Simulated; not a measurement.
Reactions of `B[Te][SiH2]N`.

Isolated molecules relaxed with PBE0-D4/def2-TZVP; ΔE leaves out vibrations. CCSD(T)/CBS is the MP2 limit (def2-TZVPP, def2-QZVPP) plus CCSD(T) − MP2 in def2-TZVPP, frozen cores. This one scheme is used for every species, atoms too. Functionals use def2-TZVPP. No spin–orbit coupling; open shells (•) take unrestricted orbitals. Spin–orbit coupling would lower the free atoms: a little for B, Si; strongly for Te. def2 core potentials past Kr. Bonds to Te are less sure, by a few kJ/mol each and by 10 to 20 or more in all where they break to atoms, as the def2 sets lack core-valence functions. Each species was taken in one conformer, which may not be the lowest. Close contacts that the SMILES don't draw, and that count in the energies: Cl···B 2.08 Å in `BC(C)(F)Cl`; Cl···B 2.10 Å in `BC(F)(Cl)[SiH2]N`.

| reaction | CCSD(T)/CBS(def2) (kcal/mol) |
| --- | --- |
| `B[Te][SiH2]N` + NH₃ → `N[SiH2]N` + `B[TeH]` | 0.0 |
| `B[Te][SiH2]N` + `BC(C)(F)Cl` → `BC(F)(Cl)[SiH2]N` + `B[Te]C` | 17.8 |
| `B[Te][SiH2]N` + `[NH2][AlH][NH2]` → `[BH2][Al]([NH2])[NH2]` + `N[SiH2][TeH]` | ? |
| `B[Te][SiH2]N` + `C[SiH3]` → `N[SiH2][SiH3]` + `B[Te]C` | 22.5 |
| `B[Te][SiH2]N` → `N[SiH]` + `B[TeH]` | 51.8 |
| `B[Te][SiH2]N` + H₂S → `N[SiH2]S` + `B[TeH]` | -0.7 |
| `B[Te][SiH2]N` → B• + 6 H• + N• + Si• + Te• | 753.7 |
| `B[Te][SiH2]N` + `N[SiH2][SiH2]F` → `B[SiH](N)[SiH2]F` + `N[SiH2][TeH]` | 22.1 |
| `B[Te][SiH2]N` + `C[SiH2]O` → `C[SiH2]O[SiH2]N` + `B[TeH]` | ? |
| `B[Te][SiH2]N` + `C=C(C)F` → `C=C(F)[SiH2]N` + `B[Te]C` | ? |

(1) Fill in the missing values. (Estimate.)

Largest T1 diagnostic: 0.015, for `B[TeH]`.

## Answers

(1) Computed: `B[Te][SiH2]N` + `[NH2][AlH][NH2]` → `[BH2][Al]([NH2])[NH2]` + `N[SiH2][TeH]`: +26.2 kcal/mol; `B[Te][SiH2]N` + `C[SiH2]O` → `C[SiH2]O[SiH2]N` + `B[TeH]`: -16.4 kcal/mol; `B[Te][SiH2]N` + `C=C(C)F` → `C=C(F)[SiH2]N` + `B[Te]C`: +16.8 kcal/mol.

Wall times of runs on species here (3 to 14 atoms): PBE0-D4/def2-TZVPP single point (21 runs), 0.25 to 7.5 s each on 2 to 4 threads, plus one NVIDIA H100 GPU for one of the runs; PBE0-D4/def2-TZVP vibrational analysis (16 runs), 2.9 s to 2.7 min each on 2 to 4 threads. They ran on various AMD EPYC, Arm Neoverse and Intel Xeon processors (where recorded). Some hosts and some GPUs were shared with other jobs. The program was a development build.
